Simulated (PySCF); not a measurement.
Al2(mu-NH2)2(Me)4 (C4H16Al2N2), SMILES [CH3][Al]([NH2])[CH3].[NH2][Al]([CH3])[CH3] (of the two monomers; the molecule is their bridged dimer), neutral, multiplicity 1.

Coordinates come from a ωB97X-D3(BJ)/def2-SVP optimisation. The isomer is the one that the SMILES or the coordinates give; other isomers of the formula were not compared. Other conformers were not sampled.

These are C-PCM-PBE0/def2-SVP in PySCF values and carry that method's errors.

The values are the electrostatic part of the solvation free energy, E(continuum) − E(gas) at the gas-phase geometry, in a cavity of scaled van der Waals radii (PySCF's table); cavitation and dispersion terms are not included. A continuum can't describe solvent molecules that bind to the metal. In vacuum the orbital gap is 8.01 eV. The dipole moment in vacuum is 0.00 D.

Computed values in water (ε = 78.36), acetone (ε = 20.49), tetrahydrofuran (ε = 7.43):
```
solvent              ε  ΔG(elec) (kcal/mol)  dipole (D)  gap (eV)
---------------  -----  -------------------  ----------  --------
water            78.36                 -5.4        0.00      8.23
acetone          20.49                 -5.2        0.00      8.22
tetrahydrofuran   7.43                 -4.7        0.00      8.20
```
